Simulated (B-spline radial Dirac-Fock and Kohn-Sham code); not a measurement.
# Core and valence levels of Cm⁴⁶⁺

System: the Cm⁴⁶⁺ ion, [Kr] 4d10 4f4; nuclear rms radius 5.8153 fm (A = 247).

Input of the calculation (task.json; shells as n, l, electrons):

```json
{"items": [{
  "Z": 96,
  "q": 46,
  "cfg": [[1, 0, 2], [2, 0, 2], [2, 1, 6], [3, 0, 2], [3, 1, 6], [3, 2, 10], [4, 0, 2], [4, 1, 6], [4, 2, 10], [4, 3, 4]],
  "A": 247,
  "rrms": 5.8153,
  "do": ["binding"]
}]}
```

Run with: `python xray_run.py task.json out`

Level of theory: Dirac-Fock ΔSCF + Breit + QED; a B-spline atomic structure program. Electron correlation is not included. Energies are counted from the vacuum level.

All terms are in eV, carry their sign (relaxation lowers the binding energy) and add up to the binding energy; ⟨r⟩ is the mean radius of the orbital in the initial state.

```
subshell  −ε (Koopmans)  relaxation    Gaunt  retardation  self-energy  vacuum polarisation  binding energy  ⟨r⟩ (bohr)
       K       131251.9      -80.27  -618.09        60.11      -406.89               108.34        130315.1       0.013
      L1        26768.6      -37.42   -78.32         6.31       -68.59                17.74         26608.3       0.053
      L2        25897.0      -43.42  -130.74        12.17        -7.56                 2.45         25729.9       0.043
      L3        21151.7      -36.65   -81.59        19.81        -6.44                -0.50         21046.3       0.053
      M1         8423.4      -13.16   -16.84         1.43       -16.35                 4.24          8382.7       0.137
      M2         8029.8      -14.54   -27.33         2.10        -2.28                 0.66          7988.4       0.129
      M3         6899.5      -11.87   -16.90         4.23        -1.82                -0.15          6873.0       0.147
      M4         6292.0      -14.76   -12.46         1.21         0.93                -0.17          6266.7       0.127
      M5         6069.7      -13.83    -9.03         1.33         0.37                -0.16          6048.4       0.132
      N1         3553.1       -2.51    -5.11         0.51        -4.94                 1.29          3542.3       0.286
      N2         3371.7       -2.69    -8.01         0.67        -0.67                 0.20          3361.2       0.282
      N3         3029.4       -2.06    -4.86         1.32        -0.55                -0.05          3023.2       0.312
      N4         2744.0       -2.36    -3.37         0.39         0.25                -0.05          2738.9       0.302
      N5         2678.2       -2.13    -2.39         0.44         0.09                -0.05          2674.1       0.310
    N6,7         2336.8       -2.66    -0.69         0.13         0.20                -0.04          2333.7       0.287
```

For the deepest level, K (1s), the Breit terms make up -0.428 % of the binding energy, QED -0.229 % and orbital relaxation -0.062 %.

Spin-orbit splittings: 2p 4683.6 eV, 3p 1115.4 eV, 3d 218.3 eV, 4p 338.1 eV, 4d 64.73 eV.

Going to the tabulated ground configuration of the next ion removes an electron from N6,7 (4f), computed at 2333.7 eV. NIST lists 2320 ± 120 eV as the ionisation energy of this species (theoretical), -13.70 eV from the computed value, within the stated uncertainty.
